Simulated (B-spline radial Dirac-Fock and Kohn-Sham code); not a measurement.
Z = 87 (francium), transition energy 20 keV. These are calculated numbers from an atomic code on a B-spline grid; the model is a Dirac-Hartree-Slater potential of the neutral atom with a Latter tail (no hole, which puts coefficients of high multipoles low close above an edge), finite nucleus with surface currents. The K shell is not open to conversion at this energy. Subshells that would emit electrons below 1 keV are left out.

**Question.** A pure transition shows α(L) = 5.82, L1/L2 = 0.481 and L1/L3 = 0.336. What is its multipolarity?
A. M3
B. E1
C. M1
D. E3
E. E2
F. M2
G. E4
H. M4

**Answer.** B. For comparison, α(L), L1/L2, L1/L3 are E2 16600, 0.0268, 0.0246; E3 1.77e+06, 0.00494, 0.00420; E4 3.58e+07, 0.000826, 0.000448; M1 248, 8.85, 119; M2 50800, 27.0, 1.62; M3 1.22e+07, 71.5, 0.0770; M4 9.22e+08, 137, 0.00657.
